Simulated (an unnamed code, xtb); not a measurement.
## Ranking isomers of CH2BF2−

4 gas-phase structures of CH2BF2−, found in a search over its isomers (lower ones may exist). Each was relaxed with GFN2-xTB:

A. `F/[BH-]=C/F`, a singlet
B. `F/[BH-]=C\F`, a singlet
C. `[BH2-]=C(F)F`, a singlet
D. `C=[B-](F)F`, a singlet

Task: Estimate their order in r2SCAN-D4/def2-SVPD energy at these geometries, lowest first.

Result: Calculated order at r2SCAN-D4/def2-SVPD: D (0.0), B (52.2), A (53.5), C (85.0) kcal/mol.

Energies above the lowest of each column, in kcal/mol; the last columns are at B3LYP-D3(BJ)/def2-SVPD geometries and were run for some of them only (a dash: not run or not comparable):

```tsv
structure	GFN2-xTB	HF/STO-3G	r2SCAN-D4/def2-SVPD	B3LYP-D3(BJ)/def2-SVPD	CCSD(T)/def2-SVPD + ΔMP2/def2-TZVPPD
D	0.0	0.0	0.0	0.0	0.0
B	29.0	35.6	52.2	50.7	53.4
A	26.9	36.7	53.5	51.9	54.9
C	50.5	52.0	85.0	–	–
```

Every level run on D puts it lowest or level with the lowest. Some further structures that were screened fall inside this span and aren't listed. Frequencies (B3LYP-D3(BJ)/def2-SVPD) were run for A, B, D alone. ΔMP2 is the change of the MP2 energy from the smaller to the larger basis.

Over these structures GFN2-xTB departs from r2SCAN-D4/def2-SVPD by 10.5 kcal/mol on average once a common shift is removed. The r2SCAN-D4/def2-SVPD energy: about 1.2 s on a shared host (unnamed code).

Hardware for the timed runs behind this: one thread of Intel Xeon 6975P-C (Granite Rapids). The machines were shared, and the unnamed code was a development build.
